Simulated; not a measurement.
A set of 12 reactions (substitution), with CCSD(T)/CBS values in kJ/mol:

```json
{"reaction": "`COC(N)[SiH3]` + CH₃NH₂ → `CNC(N)[SiH3]` + CH₃OH", "ΔE": "-6.6"}
{"reaction": "`C=C([SiH3])NC` + CH₃SH → `C=C([SiH3])SC` + CH₃NH₂", "ΔE": "-11.6"}
{"reaction": "`CCNCS` + H–F → `CCNCF` + H₂S", "ΔE": "5.6"}
{"reaction": "`C=C(C)[SiH2][SiH3]` + `[OH][Ga]([F])[SH]` → `C[O][Ga]([F])[SH]` + `C=C[SiH2][SiH3]`", "ΔE": "71.6"}
{"reaction": "`C=C(N)NC` + `[AlH2][SeH]` → `C[Se][AlH2]` + `C=C(N)N`", "ΔE": "-23.5"}
{"reaction": "`C[SiH2]/C=C/[SiH3]` + HBr → `[SiH3]/C=C/Br` + `C[SiH3]`", "ΔE": "45.7"}
{"reaction": "`C[C]1=[C](F)[SnH2]1` + `C[Si](O)(O)Br` → `CO[Si](C)(O)Br` + `F[C]1=[CH][SnH2]1`", "ΔE": "70.9"}
{"reaction": "`ClC1C=C1` + NH₃ → `NC1C=C1` + HCl", "ΔE": "18.6"}
{"reaction": "`[SiH3]O[CH2][AlH][Cl]` + H₂Te → `[SiH3]OC[TeH]` + `[AlH2][Cl]`", "ΔE": "21.4"}
{"reaction": "`FCCF` + `B[SeH]` → `B[Se]CF` + `CF`", "ΔE": "20.9"}
{"reaction": "`CC(C)C(=O)C(C)(C)C` + NH₃ → `CC(C)(C)C(N)=O` + `CCC`", "ΔE": "-30.7"}
{"reaction": "`BC/C(C)=C\\F` + HI → `BCI` + `C/C=C\\F`", "ΔE": "-17.8"}
```

Isolated molecules relaxed with PBE0-D4/def2-TZVP; ΔE leaves out vibrations. CBS: MP2 limit from def2 TZ/QZ plus the TZ coupled-cluster correction, frozen cores. This one scheme is used for every species. Double bonds are as drawn, so ΔE can hold a change between cis and trans. Functionals use def2-TZVPP. B3LYP here is the variant with VWN-RPA as its local correlation; programs differ in this. Elements past krypton have def2 core potentials. For Br, Ga, I, Se, Sn, Te outer-core shells are correlated without core-valence functions, which leaves a few kJ/mol of doubt a bond. Scalar relativity is left out up to krypton. Each species was taken in one conformer, which may not be the lowest. Close contacts that the SMILES don't draw, and that count in the energies: I···B 2.50 Å in `BCI`.

Problem. Give the mean, mean absolute and largest difference (level minus CCSD(T)/CBS, kJ/mol) for: PBE-D4, PBE0-D4, ωB97M-V, r2SCAN, PBE0, B3LYP, MP2/def2-TZVPP, SCS-MP2/def2-TZVPP, CCSD/def2-TZVPP, MP2/def2-QZVPP, SCS-MP2/def2-QZVPP, HF/CBS(def2), MP2/CBS(def2), CCSD/CBS(def2). (An estimate is asked.)

Solution. Computed: 
| level | mean | mean absolute | largest |
| --- | --- | --- | --- |
| PBE-D4 | -1.2 | 5.4 | -17.4 |
| PBE0-D4 | 0.4 | 4.7 | -16.4 |
| ωB97M-V | 0.7 | 5.3 | -12.6 |
| r2SCAN | -1.0 | 6.9 | -21.9 |
| PBE0 | -1.0 | 6.3 | -25.1 |
| B3LYP | -4.5 | 8.2 | -29.1 |
| MP2/def2-TZVPP | 1.0 | 3.2 | 8.2 |
| SCS-MP2/def2-TZVPP | -1.1 | 2.1 | -6.2 |
| CCSD/def2-TZVPP | -0.2 | 4.2 | -9.1 |
| MP2/def2-QZVPP | 1.0 | 4.0 | 8.4 |
| SCS-MP2/def2-QZVPP | -1.0 | 1.6 | -4.7 |
| HF/CBS(def2) | -4.7 | 11.1 | -28.2 |
| MP2/CBS(def2) | 1.0 | 4.6 | 10.8 |
| CCSD/CBS(def2) | -0.2 | 1.5 | -3.3 |

The largest T1 diagnostic in the set is 0.016, for `F[C]1=[CH][SnH2]1` (customary mark 0.02).

CCSD(T)/CBS is a level of theory with its own doubt, and the functionals carry their triple-zeta basis error, so these figures describe this set and don't rank the functionals.

Wall-clock times of runs on species here (2 to 25 atoms): PBE-D4/def2-TZVPP single point (46 runs), 0.2 to 9 s each on 2 to 4 threads, plus one NVIDIA H100 GPU for 3 of the runs; B97M-V/def2-TZVPP single point (31 runs), 0.45 to 14 s each on 2 to 4 threads, plus one NVIDIA H100 GPU for one of the runs; wB97M-V/def2-TZVPP single point (46 runs), 0.55 to 18 s each on 2 to 4 threads, plus one NVIDIA H100 GPU for 3 of the runs; PBE0-D4/def2-TZVP relaxation (46 runs), 0.6 s to 3.1 min each on 2 to 4 threads, plus one NVIDIA H100 GPU for 5 of the runs; MP2/def2-QZVPP single point (31 runs), 3.7 to 43 s each on 2 to 4 threads, plus one NVIDIA H100 GPU for 5 of the runs; PBE0-D4/def2-TZVP vibrational analysis (30 runs), 1.2 s to 4.9 min each on 2 to 4 threads, plus one NVIDIA H100 GPU for 2 of the runs. They ran on various AMD EPYC, Arm Neoverse and Intel Xeon processors (where recorded). Some hosts and some GPUs were shared with other jobs. The program was a development build.
